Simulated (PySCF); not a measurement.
C3H9ClOSi.
Bonds: C1–C2, C2–C3, C2–O4, O4–Si5, Si5–Cl6. Hydrogens: H7, H8, H9 on C1; H10 on C2; H11, H12, H13 on C3; H14, H15 on Si5.

Method used: PBE0-D3(BJ)/def2-SVP geometry optimisation, gas phase (PySCF 2.14.0).

(1) Give the optimised bond lengths and angles.

Results:

(1) 
| bond | length (Å) | order |
| --- | --- | --- |
| C1–C2, C2–C3 | 1.516 | single |
| C2–O4 | 1.426 | single |
| O4–Si5 | 1.646 | single |
| Si5–Cl6 | 2.073 | single |
| C1–H7 and 5 like bonds | 1.100 | single |
| C2–H10 | 1.108 | single |
| Si5–H14, Si5–H15 | 1.485 | single |

Bonds in one row agree within 0.01 Å and their mean is given. Orders are formal, as drawn. A selection of angles:
| angle | degrees |
| --- | --- |
| C2–C1–H7 | 111.0 |
| C2–C1–H8 | 110.3 |
| H7–C1–H8 | 108.6 |
| H8–C1–H9 | 108.3 |
| C1–C2–C3 | 113.3 |
| C1–C2–O4 | 108.1 |
| C1–C2–H10 | 108.4 |
| C3–C2–O4 | 108.8 |
| C3–C2–H10 | 108.9 |
| O4–C2–H10 | 109.3 |
| C2–O4–Si5 | 125.2 |
| O4–Si5–Cl6 | 110.2 |
| O4–Si5–H14 | 112.0 |
| O4–Si5–H15 | 106.9 |
| Cl6–Si5–H14 | 105.9 |
| Cl6–Si5–H15 | 109.2 |
| H14–Si5–H15 | 112.6 |

Dihedral angles: C1–C2–O4–Si5 -125° (anticlinal); C2–O4–Si5–Cl6 57° (synclinal). The mirror-image conformer, all signs reversed, is as good.

Si5 (chlorine-bound silicon) is distorted tetrahedral (angles from 105.9° to 112.6°).

Point group: C1 (no symmetry element, even within 0.4 Å). PBE0-D3(BJ)/def2-SVP frequencies: not computed here. The numbers are those of one conformer.

The PBE0-D3(BJ)/def2-SVP geometry optimisation behind this (15 atoms in its input) took 4.2 min (wall time) on one thread (processor not recorded).
